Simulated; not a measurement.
`C=CO[SiH2][SiH3]` → `O[Si@H]1C[C@@H]1[SiH3]`  (isomerisation)

Program: an electronic-structure code. Geometries: PBE0-D4/def2-TZVP. ΔE: electronic, gas phase. CCSD(T)/CBS adds triple-zeta CCSD(T) − MP2 to the extrapolated MP2 energy (def2 sets, frozen cores). Functionals use def2-TZVPP. B3LYP here is the variant with VWN-RPA as its local correlation; programs differ in this. Each species was taken in one conformer, which may not be the lowest.

`C=CO[SiH2][SiH3]`:

Z-matrix (Å, degrees):
```
Si
Si 1 2.345
O 1 1.661 2 111.5
H 1 1.492 2 109.6 3 -120.9
H 1 1.483 2 111.5 3 117.6
H 2 1.487 1 110.8 3 -59.6
H 2 1.489 1 109.2 3 -179.6
H 2 1.488 1 110.2 3 61.1
C 3 1.355 1 124.5 2 -76.6
C 9 1.324 3 122.8 1 161.6
H 9 1.090 3 115.5 1 -19.7
H 10 1.081 9 119.6 3 178.4
H 10 1.083 9 121.4 3 -1.1
```

`O[Si@H]1C[C@@H]1[SiH3]`:

```xyz
13

O    -0.855    0.021   -2.700
Si    0.063    0.294   -1.371
C    -0.527    1.234    0.078
C    -0.376   -0.328    0.299
Si    0.909   -0.920    1.488
H    -1.806   -0.027   -2.596
H     1.466    0.345   -1.811
H     0.141    1.866    0.656
H    -1.551    1.598    0.110
H    -1.328   -0.851    0.389
H     1.113   -2.389    1.364
H     0.554   -0.611    2.903
H     2.198   -0.232    1.192
```

```json
{"level": "PBE-D4", "ΔE (kJ/mol)": "-40.2", "difference from CCSD(T)/CBS": "10.2"}
{"level": "r2SCAN-D4", "ΔE (kJ/mol)": "-48.4", "difference from CCSD(T)/CBS": "2.0"}
{"level": "PBE0-D4", "ΔE (kJ/mol)": "-49.7", "difference from CCSD(T)/CBS": "0.7"}
{"level": "B3LYP-D4", "ΔE (kJ/mol)": "-28.0", "difference from CCSD(T)/CBS": "22.4"}
{"level": "ωB97M-V", "ΔE (kJ/mol)": "-55.5", "difference from CCSD(T)/CBS": "-5.1"}
{"level": "PBE0", "ΔE (kJ/mol)": "-47.8", "difference from CCSD(T)/CBS": "2.6"}
{"level": "MP2/def2-TZVPP", "ΔE (kJ/mol)": "-68.5", "difference from CCSD(T)/CBS": "-18.1"}
{"level": "CCSD(T)/def2-TZVPP", "ΔE (kJ/mol)": "-45.0", "difference from CCSD(T)/CBS": "5.4"}
{"level": "HF/def2-QZVPP", "ΔE (kJ/mol)": "-14.1", "difference from CCSD(T)/CBS": "36.3"}
{"level": "HF/CBS(def2)", "ΔE (kJ/mol)": "-14.2", "difference from CCSD(T)/CBS": "36.2"}
{"level": "CCSD(T)/CBS", "ΔE (kJ/mol)": "-50.4", "difference from CCSD(T)/CBS": "0"}
```

Largest T1 diagnostic among the species: 0.013.

The D4 term adds −4.2 kJ/mol with B3LYP and −1.9 kJ/mol with PBE0; it sums over pairs of atoms, weighted by their polarisabilities, and B3LYP, whose exchange is more repulsive, gets the larger term. In def2-TZVPP, CCSD(T) changes the Hartree–Fock value by −31.3 kJ/mol (the triples alone add −1.3 kJ/mol) and MP2 changes it by −54.9 kJ/mol.

CCSD(T)/CBS has its own doubt, a few kJ/mol and more with outer-core shells, so smaller differences from it don't rank the levels.

Wall-clock times of runs on species here (13 atoms): PBE-D4/def2-TZVPP single point (2 runs), 3.3 to 3.9 s each; r2SCAN-D4/def2-TZVPP single point (2 runs), 6 to 7.5 s each; B97M-V/def2-TZVPP single point, 13 s; wB97M-V/def2-TZVPP single point (2 runs), 15 to 18 s each; PBE0-D4/def2-TZVP relaxation (2 runs), 49 to 73 s each; CCSD(T)/def2-TZVPP single point (2 runs), 4 to 4.9 min each. They ran on 4 threads of Arm Neoverse V1. The hosts were shared, and the program was a development build.
